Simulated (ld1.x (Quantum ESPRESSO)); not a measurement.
Pseudopotential generation for ytterbium: ultrasoft, PW91, scalar-relativistic.

| Item | Value |
| --- | --- |
| Element | ytterbium |
| Generator | ld1.x (Quantum ESPRESSO) 7.5 |
| Type | ultrasoft |
| Functional | PW91 |
| Relativity | scalar-relativistic |
| Frozen core | [Kr] |
| Valence charge | 34 |
| Reference configuration | 4d10 4f14 5s2 5p6 5d0 6s1 6p1 |
| Partial waves | 5s (bound): rcut 1.55, rcutus 1.80 bohr; 6s (bound): rcut 1.55, rcutus 1.80 bohr; 5p (bound): rcut 2.30, rcutus 2.45 bohr; 6p (bound): rcut 2.30, rcutus 2.45 bohr; 4d (bound): rcut 0.75, rcutus 0.90 bohr; 5d (bound, empty): rcut 0.75, rcutus 0.90 bohr; 4f (bound): rcut 0.75, rcutus 0.85 bohr; 4f channel at 0.15 Ry: rcut 0.75, rcutus 0.85 bohr |
| Local potential | all-electron potential smoothed inside 0.90 bohr (lloc = -1) |
| Core correction | Bessel-smoothed model core, default radius (core density twice the valence density) |
| Augmentation charge | PSQ, radius 0.80 bohr |

All-electron outer shells of the reference configuration (PW91, scalar-relativistic, ld1.x):

```tsv
shell	level (eV)	outermost node (bohr)	outermost maximum (bohr)
4s	-461.68	0.25	0.46
4p	-339.85	0.26	0.48
4d	-179.55	0.24	0.49
5s	-56.64	0.58	1.07
5p	-29.11	0.62	1.24
6s	-4.86	1.46	3.20
4f	-4.66	–	0.49
6p	-1.81	1.80	4.54
5d	-1.79	0.70	2.02
```

(1) Is the overlap operator S = 1 + Σ q|β⟩⟨β| positive definite (Bessel basis up to 400 Ry)?

(2) Tests: 4d10 4f14 5s2 5p6 5d0 6s2 6p0; 4d10 4f14 5s2 5p6 5d0 6s1 6p0; 4d10 4f14 5s2 5p6 5d0 6s0 6p0; 4d10 4f14 5s2 5p6 5d0 6s0 6p2; 4d10 4f14 5s2 5p6 5d1 6s0 6p0; 4d10 4f13 5s2 5p6 5d0 6s2 6p0; 4d10 4f13 5s2 5p6 5d0 6s0 6p0. Which has the largest error in its energy relative to the reference configuration, and how large is it?

Results:

(1) No: its lowest eigenvalue is -1.026, in the s channel, so the generalised eigenproblem breaks down once the basis is large enough.

(2) 4d10 4f13 5s2 5p6 5d0 6s0 6p0, with -561 meV (all-electron minus pseudo) on +42.60 eV.

The ghost test of this file was not conclusive. Its overlap operator is not positive definite in a basis up to 400 Ry (lowest eigenvalue s -1.03, p -0.90), so the file is unfit for use: the generalised eigenproblem breaks down once the basis is large enough, and its test numbers describe a broken file.

The run behind this took 3.9 s on one thread (processor not recorded).
